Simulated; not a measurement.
Reactions of C2H7NSi (`CC1N[SiH2]1`).

Isolated molecules relaxed with PBE0-D4/def2-TZVP; ΔE leaves out vibrations. CCSD(T)/CBS adds triple-zeta CCSD(T) − MP2 to the extrapolated MP2 energy (def2 sets, frozen cores). This one scheme is used for every species, atoms too. DFT in def2-TZVPP. Open shells (•) are unrestricted, without spin–orbit coupling. Spin–orbit coupling would lower the free atoms: a little for C, Si. Each species was taken in one conformer, which may not be the lowest.

```tsv
reaction	CCSD(T)/CBS(def2) (kJ/mol)
`CC1N[SiH2]1` → `C=C(N)[SiH3]`	-18
`CC1N[SiH2]1` → 2 C• + 7 H• + N• + Si•	?
`CC1N[SiH2]1` → `C[SiH]1CN1`	-37
`CC1N[SiH2]1` → `CN(C)[SiH]`	?
`CC1N[SiH2]1` → `[CH2]` (triplet) + `C1N[SiH2]1`	445
`CC1N[SiH2]1` → `C[SiH2]C=N`	-40
`CC1N[SiH2]1` → `C=NC[SiH3]`	14
`CC1N[SiH2]1` → `C/C=N\[SiH3]`	-62
`CC1N[SiH2]1` + H₂ → `C1N[SiH2]1` + CH₄	-59
`CC1N[SiH2]1` → `C=N[SiH2]C`	?
```

Problem. Fill in the missing values. (An estimate is asked.)

Solution. The calculation gave: `CC1N[SiH2]1` → 2 C• + 7 H• + N• + Si•: +3938.5 kJ/mol; `CC1N[SiH2]1` → `CN(C)[SiH]`: -7.7 kJ/mol; `CC1N[SiH2]1` → `C=N[SiH2]C`: -90.2 kJ/mol.

Largest T1 diagnostic: 0.015, for `CN(C)[SiH]`.

Wall times of runs on species here (2 to 11 atoms): PBE0-D4/def2-TZVPP single point (12 runs), 0.05 to 4.2 s each; CCSD(T)/def2-TZVPP single point (12 runs), 0.1 s to 8 min each. They ran on 2 to 4 threads of various AMD EPYC, Arm Neoverse and Intel Xeon processors (where recorded). Some hosts were shared with other jobs. The program was a development build.
